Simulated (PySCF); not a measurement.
Ranking problems on computed properties.

All species are isolated and taken at one optimised geometry, non-relativistic unless stated. Electronic properties by PySCF.

Dipoles, sizes and rotational constants follow the conformer. The torsions of the flexible species, by atom-mapped SMILES:
- `[CH3:1][CH2:2]/[CH:3]=[C:4]1\[CH2:5][Si@@H:6]([F:7])[C@@H:8]1[Cl:9]`: C1–C2–C3–C4 114°
- `[CH:1]#[C:2][Si@@H:3]([Cl:4])[Si@@H:5]([NH2:6])[Si@@H:7]([CH3:8])[SiH3:9]`: C2–Si3–Si5–N6 168°, Si3–Si5–Si7–C8 35°, H–N6–Si5–Si3 -163°, H–N6–Si5–Si3 61°
- `[CH3:1][C:2]#[C:3][SiH2:4][Si@H:5]([Cl:6])[N:7]([SiH3:8])[SiH3:9]`: C3–Si4–Si5–Cl6 -123°, Si4–Si5–N7–Si8 -122°
- `[CH3:1][CH2:2]/[CH:3]=[C:4]1/[CH2:5][Si@@H:6]([F:7])[C@@H:8]1[Cl:9]`: C1–C2–C3–C4 -107°
- `[O:1]=[C:2]([OH:3])[CH:4]1[SiH2:5][CH2:6][SiH2:7]1`: O1–C2–C4–Si5 49°, H–O3–C2–O1 0°
- `[CH:1]#[C:2][Si@:3]([CH3:4])([OH:5])[O:6][SiH3:7]`: C2–Si3–O6–Si7 -58°, H–O5–Si3–C2 -71°
- `[O:1]=[C:2](/[CH:3]=[CH:4]/[SiH3:5])[O:6][SiH3:7]`: O1–C2–C3–C4 0°, O1–C2–O6–Si7 0°
- `[O:1]=[CH:2]/[CH:3]=[CH:4]/[O:5][SiH2:6][SiH3:7]`: O1–C2–C3–C4 0°, C3–C4–O5–Si6 -1°, C4–O5–Si6–Si7 179°
- `[CH3:1]/[CH:2]=[C:3]1\[SiH2:4][C@@H:5]([CH2:6][Cl:7])[C@H:8]1[F:9]`: Si4–C5–C6–Cl7 -67°

The conformers of `C=C1C[C@@H](CCl)[C@@H](F)[SiH2]1`, `CC[C@@H]1C=C(Cl)C[Si@@H]1F` and `F[C@@H]1C=C[C@@H](CCCl)[SiH2]1` aren't listed.

Question: Rank by dipole moment, lowest first (PBE0/pcSseg-1 at GFN2-xTB geometries).
A. `CC#C[SiH2][Si@H](Cl)N([SiH3])[SiH3]`
B. `CC/C=C1/C[Si@@H](F)[C@@H]1Cl`
C. `CC/C=C1\C[Si@@H](F)[C@@H]1Cl`
D. `C#C[Si@@H](Cl)[Si@@H](N)[Si@@H](C)[SiH3]`

Answer: D (1.46 D), B (1.79 D), C (2.26 D), A (2.48 D).

Question: Rank by HOMO–LUMO gap, highest first (PBE0/pcSseg-1 at GFN2-xTB geometries).
A. `CC/C=C1/C[Si@@H](F)[C@@H]1Cl`
B. `F[C@@H]1[C@H](CCl)CC([SiH2]1)=C`
C. `C1=C[C@H]([SiH2][C@@H]1CCCl)F`
D. `N([SiH3])([Si@H]([SiH2]C#CC)Cl)[SiH3]`
E. `CC[C@@H]1C=C(Cl)C[Si@@H]1F`

Answer: C (7.33 eV), E (7.16 eV), B (7.05 eV), D (6.64 eV), A (6.32 eV).

Question: Rank by lowest singlet excitation, highest first (TDDFT B3LYP/def2-SVPD at GFN2-xTB geometries).
A. `O=C/C=C/O[SiH2][SiH3]`
B. `O=C(O)C1[SiH2]C[SiH2]1`
C. `O=C(/C=C/[SiH3])O[SiH3]`
D. `C#C[Si@](C)(O)O[SiH3]`

Answer: D (6.21 eV), B (5.82 eV), C (4.56 eV), A (3.65 eV).

Question: Rank by HOMO energy, highest first (PBE0/pcSseg-1 at GFN2-xTB geometries).
A. `CC#C[SiH2][Si@H](Cl)N([SiH3])[SiH3]`
B. `C([Si@H]([Si@H]([Si@H]([SiH3])C)N)Cl)#C`
C. `CC[C@@H]1C=C(Cl)C[Si@@H]1F`
D. `C/C=C1\[SiH2][C@@H](CCl)[C@H]1F`
E. `ClC[C@@H]1CC(=C)[SiH2][C@@H]1F`

Answer: B (-6.99 eV), C (-7.15 eV), A (-7.36 eV), D (-7.58 eV), E (-7.80 eV).

Question: Rank by lowest triplet excitation (Tamm–Dancoff), lowest first (TDA B3LYP/def2-SVPD at GFN2-xTB geometries).
A. `O=C/C=C/O[SiH2][SiH3]`
B. `C(=O)(/C=C/[SiH3])O[SiH3]`
C. `C#C[Si@](C)(O)O[SiH3]`
D. `O=C(O)C1[SiH2]C[SiH2]1`

Answer: A (3.21 eV), B (3.71 eV), C (5.13 eV), D (5.42 eV).

Question: Rank by smallest rotational constant, lowest first (GFN2-xTB).
A. `O=C(O)C1[SiH2]C[SiH2]1`
B. `C(Cl)[C@H]1[C@H](/C([SiH2]1)=C/C)F`
C. `CC#C[SiH2][Si@H](Cl)N([SiH3])[SiH3]`
D. `C(=N\[H])/[CH2]` [radical]
E. `C#C[Si@](C)(O)O[SiH3]`

Answer: C (0.327 GHz), B (0.560 GHz), E (1.005 GHz), A (1.161 GHz), D (9.556 GHz).

Timing: 13 timed runs behind this (inputs of 7 to 21 atoms) needed 16 s to 1.7 min of wall time each (median 86 s), on one thread of various Arm Neoverse processors. For example: TDDFT B3LYP/def2-SVPD (4 runs, 15 atoms), 71 to 87 s each; PBE0/pcSseg-1 NMR shielding (8 runs, 19 to 21 atoms), 51 s to 1.7 min each. This isn't a like-for-like benchmark. The hosts were shared with other jobs, which can slow a run.
